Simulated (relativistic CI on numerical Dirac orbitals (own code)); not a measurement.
**One change at a time: Rf LVII**

Base calculation: Dirac-Coulomb-Breit CI, separate exchange-only KLI orbitals for each configuration, a model potential for QED, unscaled Slater integrals.

CI space (outside the closed core [Ar] 3d10): 4s²4p⁶4d¹⁰4f², 4s²4p⁶4d⁹4f³, 4s²4p⁵4d¹⁰4f³, 4s²4p⁶4d¹⁰4f5s, 4s²4p⁶4d¹⁰4f5p, 4s4p⁶4d¹⁰4f³, 4s²4p⁶4d¹⁰5s², 4s²4p⁶4d⁹4f²5s, 4s²4p⁶4d¹⁰5s5p, 4s²4p⁶4d¹⁰4f5d, 4s²4p⁶4d⁹4f²5p, 4s²4p⁶4d¹⁰4f5f, 4s²4p⁶4d¹⁰4f5g, 4s²4p⁶4d¹⁰5p5d, 4s²4p⁵4d¹⁰4f²5s, 4s²4p⁶4d¹⁰4f6s, 4s²4p⁶4d¹⁰4f6p, 4s²4p⁶4d¹⁰4f6d, 4s²4p⁶4d¹⁰4f6f, 4s4p⁶4d¹⁰4f5s², 4s²4p⁶4d¹⁰4f7s, 4s4p⁶4d¹⁰4f²5s, 4s²4p⁶4d¹⁰4f7p, 4s²4p⁶4d¹⁰5s5d, 4s²4p⁶4d⁹5s²5d, 4s²4p⁶4d¹⁰5p², 4s²4p⁶4d⁹5s5p², 4p⁶4d¹⁰4f⁴, 4p⁶4d⁹4f⁵, 4p⁵4d¹⁰4f⁵, 4p⁶4d⁹4f⁴5s, 4s²4p⁶4d¹⁰5d², 4s²4p⁶4d⁹5s5d², 4p⁶4d¹⁰4f²5s², 4p⁶4d⁹4f³5s², 4p⁵4d¹⁰4f³5s², 4p⁶4d¹⁰4f5s²5p. Double excitations out of closed p, d and f shells are left out; levels of such configurations are missing from the list, as are those of other unlisted configurations, and high levels can miss mixing partners. These lack a partner that the ground configuration has and come out too high: 4s²4p⁶4d⁹4f²5p, 4s²4p⁵4d¹⁰4f²5s.

Variants: (1) valence Slater integrals scaled by 0.9; (2) Breit term removed; (3) non-relativistic limit. Shifts of the energy above 4s²4p⁶4d¹⁰4f² ³H4, in cm⁻¹, for the lowest level and the first level of each name with at least 55 % of one term (blank where a level changes its place among those of its configuration and J or its character, or is not in the variant):

```
            Level     Base    Δ(1)    Δ(2)     Δ(3)
4s²4p⁶4d¹⁰4f² ³H4        0       0       0        0
4s²4p⁶4d¹⁰4f² ³F2    47169   -3986   -2440   -22453
4s²4p⁶4d¹⁰4f² ³P0   172103  -15451   -5218   -55287
4s²4p⁶4d¹⁰4f² ³H5   238712    +627   +7884  -238712
4s²4p⁶4d¹⁰4f² ³F3   266034   -1740   +5272  -241318
4s²4p⁶4d¹⁰4f² ¹I6   321680   -6885  +11221         
4s²4p⁶4d¹⁰4f² ³P1   361606  -10706   +1845  -244791
4s²4p⁶4d¹⁰4f² ³H6   507908   -2677  +15931         
4s²4p⁶4d¹⁰4f² ³F4   513051   -1978  +13626         
4s²4p⁶4d¹⁰4f² ¹S0   710489  -21950   +7072  -433010
4s²4p⁶4d⁹4f³ ⁵G°2  2852534  +14379   +5911  -130688
```

At this charge energies of transitions that change n are usually good to better than 1 %, and those within a shell (Δn = 0) to a few per cent.

Ionisation energy from the two ground configurations alone: base 3328.22 eV; Breit term removed 3329.58 eV.

LS names give the leading component of a level, which can be under half, so a name can repeat, a term be missing and a line seem to break the LS rules.

Timing: 4 timed runs behind this took 10 to 13 s of wall time each, on one thread of Intel Xeon Platinum 8375C (Ice Lake). The hosts were shared, so the times are rough.
